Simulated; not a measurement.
The lawrencium ion Lr4+, configuration [Rn] 5f13.

Method: Dirac Kohn-Sham, PBE, spin-unpolarised, spherical densities, point nucleus; open shells are shared between the two j in proportion to 2j + 1; computed with a radial shooting solver on a logarithmic mesh with Libxc functionals.

Energy parts (eV):
total: -1028108.71
kinetic: 1367410.04
electron-nucleus: -2751380.16
Hartree: 372025.23
exchange-correlation: -16163.82

Orbitals (lengths in bohr, moments of r in powers of bohr; r(90%) holds 90 % of the orbital's charge):
| orbital | occ. | eigenvalue (eV) | <r^4> | <1/r> | r(90%) |
|---|---|---|---|---|---|
| 1s1/2 | 2 | -153892.3 | 1.034e-07 | 154.8 | 0.0214 |
| 2s1/2 | 2 | -30097.35 | 0.00001317 | 40.21 | 0.0750 |
| 2p1/2 | 2 | -29097.88 | 7.258e-06 | 39.97 | 0.0643 |
| 2p3/2 | 4 | -22251.63 | 0.00001721 | 26.01 | 0.0801 |
| 3s1/2 | 2 | -7890.243 | 0.0004695 | 14.34 | 0.183 |
| 3p1/2 | 2 | -7441.521 | 0.0003904 | 14.19 | 0.175 |
| 3p3/2 | 4 | -5817.592 | 0.0007290 | 10.47 | 0.204 |
| 3d3/2 | 4 | -5151.172 | 0.0004476 | 10.38 | 0.181 |
| 3d5/2 | 6 | -4847.756 | 0.0005295 | 9.734 | 0.189 |
| 4s1/2 | 2 | -2168.801 | 0.009047 | 6.131 | 0.380 |
| 4p1/2 | 2 | -1961.241 | 0.008975 | 6.000 | 0.380 |
| 4p3/2 | 4 | -1514.532 | 0.01552 | 4.732 | 0.435 |
| 4d3/2 | 4 | -1199.034 | 0.01527 | 4.561 | 0.435 |
| 4d5/2 | 6 | -1121.448 | 0.01758 | 4.334 | 0.451 |
| 4f5/2 | 6 | -705.7790 | 0.01575 | 4.103 | 0.440 |
| 4f7/2 | 8 | -683.8495 | 0.01682 | 4.018 | 0.447 |
| 5s1/2 | 2 | -541.2976 | 0.1430 | 2.794 | 0.754 |
| 5p1/2 | 2 | -454.5586 | 0.1635 | 2.674 | 0.781 |
| 5p3/2 | 4 | -335.7939 | 0.2866 | 2.184 | 0.898 |
| 5d3/2 | 4 | -211.8428 | 0.4249 | 1.968 | 0.993 |
| 5d5/2 | 6 | -194.4618 | 0.4985 | 1.875 | 1.03 |
| 5f5/2 | 5.57143 | -56.1872 | 2.109 | 1.401 | 1.47 |
| 5f7/2 | 7.42857 | -53.3920 | 2.389 | 1.362 | 1.52 |
| 6s1/2 | 2 | -112.9267 | 3.184 | 1.176 | 1.64 |
| 6p1/2 | 2 | -85.9863 | 4.774 | 1.056 | 1.82 |
| 6p3/2 | 4 | -65.9428 | 9.513 | 0.8551 | 2.16 |

The highest occupied level is 5f7/2 at -53.392 eV. The density falls to 0.001 e/bohr^3 at r = 3.09 bohr. Summed over all electrons, <r^2> = 43.21 bohr^2, which gives a Langevin (diamagnetic) susceptibility term of -34.2 x 10^-6 cm^3/mol.

The calculation behind this took 0.2 s of wall time on one thread (processor not recorded).
